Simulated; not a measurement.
Br II, configuration [Ar] 3d10 4s2 4p4 (the NIST ground configuration). Calculated with a radial shooting solver on a logarithmic mesh with Libxc functionals: Dirac Kohn-Sham, PBEsol, spin-unpolarised, spherical densities, finite nucleus; open shells are shared between the two j in proportion to 2j + 1; Fermi nuclear charge, rms radius 4.1629 fm.

X-ray form factor f0, the Fourier transform of the density (f0(0) = 34):

sin(theta)/lambda (1/angstrom),f0 (electrons)
0.05,33.438
0.1,31.932
0.15,29.895
0.2,27.738
0.25,25.712
0.3,23.905
0.4,20.859
0.5,18.260
0.6,15.915
0.8,11.998
1,9.282
1.25,7.301
1.5,6.224
2,4.926

The run behind this needed 0.09 s on one thread (processor not recorded).
